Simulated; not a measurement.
Worked example: the barrier

An elementary step of CH$_{6}$O$_{2}$Si, closed shell (CH₆O₂Si ([CH3][SiH]([OH])[OH]) → CH₄OSi ([CH3][SiH][O]) + H₂O (still joined by a long Si–O bond); bonds formed: O2–H4; bonds broken: O3–H4; bonds weakened to dative contacts: Si1–O2). “Start” is the structure reached by relaxing down from the saddle towards the reactants; PBE0-D4/def2-TZVP structures. The saddle:

```xyz
10
angstrom
Si -0.3990 -0.0477 -0.5063
O 1.3755 0.5799 -0.7418
O -0.0372 -1.1504 -1.5469
H 1.2582 -0.2374 -1.4072
H -1.1979 1.1492 -0.9009
C -0.5833 -0.3699 1.3049
H 1.4838 1.4014 -1.2361
H -0.4754 0.5504 1.8845
H 0.1544 -1.0990 1.6450
H -1.5790 -0.7764 1.5048
```

Computed with an electronic-structure code (basis: def2-TZVPP and def2-QZVPP); correlated methods freeze the cores.

Energies in eV:

| quantity | saddle | start |
| --- | --- | --- |
| Hartree–Fock, triple zeta (X = 3) | -13065.17315 | -13067.95997 |
| Hartree–Fock, quadruple zeta (X = 4) | -13065.68503 | -13068.47845 |
| MP2 correlation, X = 3 | -21.92465 | -21.36057 |
| MP2 correlation, X = 4 | -23.58660 | -23.02192 |
| CCSD(T) correlation, X = 3 | -23.43457 | -22.92580 |

(1) Work out the barrier at the basis limit: extrapolate Hartree–Fock as E(X) = E∞ + A exp(−7.88 √X) and the MP2 correlation as E(X) = E∞ + B X^−2.97 (the exponents that Neese and Valeev fitted for def2-TZVPP and QZVPP), then add CCSD(T) − MP2 in triple zeta.

No T1 diagnostic of these runs exceeds 0.015.

## Answers

(1) Each step is linear, so take the differences first (saddle − start): Hartree–Fock 2.78682 (X = 3) and 2.79342 (X = 4); MP2 correlation -0.56408 and -0.56468; CCSD(T) correlation -0.50877.
Two points give E∞ = E(4) + w [E(4) − E(3)], with w = 1/(exp(7.88 (2 − √3)) − 1) = 0.1377 for Hartree–Fock and w = 1/((4/3)^2.97 − 1) = 0.7407 for the correlation.
Hartree–Fock: 2.79342 + 0.1377 × 0.00660 = 2.7943 eV.
MP2 correlation: -0.56468 + 0.7407 × (-0.00060) = -0.5651 eV.
CCSD(T) − MP2: -0.50877 − (-0.56408) = 0.0553 eV.
Sum: 2.7943 + (-0.5651) + 0.0553 = 2.2845 eV, or 52.68 kcal/mol. Plain CCSD(T) in triple zeta gives 2.2781 eV, so the larger basis shifts the result by 0.0064 eV.

Labels in which every atom is bracketed show which atoms are joined, not bond orders.

For scale, one of the runs: CCSD(T)/def2-TZVPP, 219 basis functions, launched by `dft run in.yaml --threads 4 --pin off --events-out ev --progress --plain --max-ram 9574MiB`. Time: 47 s of wall clock on 4 CPU threads of an Intel Xeon; the host was shared. Peak host memory: 3.4 GiB.
